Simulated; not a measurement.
Values are calculated unless marked as measured or tabulated.
The bohrium anion Bh- inside a hard spherical wall (all orbitals vanish at R), configuration held at [Rn] 5f14 6d6 7s2 and not refilled when levels cross. Level of theory: scalar-relativistic Kohn-Sham, LDA (Slater exchange, VWN5 correlation), spin-polarised, spherical densities, point nucleus; open shells are filled with parallel spins first (spin-orbit coupling, left out, can overturn this in heavy ions) (a radial shooting solver on a logarithmic mesh with Libxc functionals). Eigenvalues in eV for spin up, with the zero of energy where the potential of the charges vanishes at infinity; a dash marks a level that is unbound or too diffuse for the functional's potential to be trusted. A positive occupied level is held by the wall or, in an anion where self-interaction has pushed it up, behind a barrier. The pressure on the wall is -dE/dV.

R (bohr)  E (hartree)  kinetic (hartree)    e(6p)    e(5f)   e(7s)   e(6d)  e(7p, empty)  e(7d, empty)  pressure (GPa)
20        -41549.3149          53603.686  -38.405  -30.117  -2.921   0.299         1.803         2.241         0.00668
15        -41549.3108          53603.643  -37.395  -29.137  -2.068   1.231         2.662         3.779         0.00535
12        -41549.3090          53603.636  -37.086  -28.836  -1.829   1.504         3.142         5.193          0.0146
10        -41549.3058          53603.646  -36.809  -28.560  -1.625   1.746         3.627         6.755          0.0651
8         -41549.2925          53603.714  -36.155  -27.897  -1.144   2.313         4.653         9.712           0.502
4         -41548.3675          53607.713  -25.268  -16.147  10.120  12.654        23.583        45.330             174
2.5       -41540.1360          53640.384    3.435   16.175  68.148  49.496        108.29        160.46            6510
2         -41523.0451          53705.929   40.640   52.214  158.89  100.41        225.09        300.87           35800
1.5       -41451.3933          53960.115   165.64   145.46  444.82  264.00        565.23        682.21          303000

Timing: 9 timed runs behind this needed 0.37 to 0.62 s of wall time each (median 0.44 s), on one thread (processor not recorded).
